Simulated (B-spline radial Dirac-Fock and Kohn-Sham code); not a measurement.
Am⁶⁺: photoemission with 514 eV photons

System: the Am⁶⁺ ion, configuration [Rn] 5f3.

Input file task.json (cfg lists n, l and occupation; rrms is the nuclear radius in fm):

```json
{"items": [{
  "Z": 95,
  "q": 6,
  "cfg": [[1, 0, 2], [2, 0, 2], [2, 1, 6], [3, 0, 2], [3, 1, 6], [3, 2, 10], [4, 0, 2], [4, 1, 6], [4, 2, 10], [4, 3, 14], [5, 0, 2], [5, 1, 6], [5, 2, 10], [5, 3, 3], [6, 0, 2], [6, 1, 6]],
  "A": 243,
  "rrms": 5.9048,
  "do": ["binding", "quiet", "photo"],
  "hv": [27.1, 27.4, 36.7, 49.2, 51.7, 103.0, 120.0, 162.0, 188.0, 377.0, 410.0, 514.0, 1200.0, 1280.0, 4370.0, 5650.0, 9760.0, 11100.0, 16400.0, 28900.0, 29600.0, 33900.0, 50600.0, 101000.0]
}]}
```

Launch: `python xray_run.py task.json out`

The computed values come from a radial finite-basis atomic code: Dirac-Hartree-Slater photoionisation with all multipoles and Dirac-Fock thresholds. The asymmetry parameter β is from the dipole term alone. Kinetic energies are from the vacuum level. Open shells are spread statistically over j, without multiplet splitting.

The last column is dσ/dΩ = σ/(4π) · [1 − (β/2) P₂(cos θ)] at θ = 0° from the beam of unpolarised light.

```
  subshell  electrons  binding (eV)  kinetic (eV)  σ (kb)      β  dσ/dΩ (kb/sr)
   O1 (5s)          2         464.8         49.23    38.9   0.76           1.92
O2 (5p1/2)          2         391.3         122.7    30.9  -0.02           2.49
O3 (5p3/2)          4         323.1         190.9     142   0.06           11.0
O4 (5d3/2)          4         211.4         302.6    93.5  -0.42           9.01
O5 (5d5/2)          6         200.9         313.1       ?      ?              ?
O6 (5f5/2)       1.29         85.78         428.2    48.0   0.42           3.01
O7 (5f7/2)       1.71         84.33         429.7    64.6   0.49           3.89
   P1 (6s)          2         134.3         379.7    12.9   1.21          0.406
P2 (6p1/2)          2         108.1         405.9    8.40   0.19          0.606
P3 (6p3/2)          4         93.42         420.6    36.0   0.54           2.08
```

**Question.** What are σ and β for O5 (5d5/2)?

**Answer.** σ = 163 kb, the largest of all subshells and 25 % of the total, and β = 0.11, which gives dσ/dΩ = 12.2 kb/sr.

Run: 4.8 s of CPU time on 1 thread of Neoverse-V2 (shared host), peak memory 0.44 GiB.
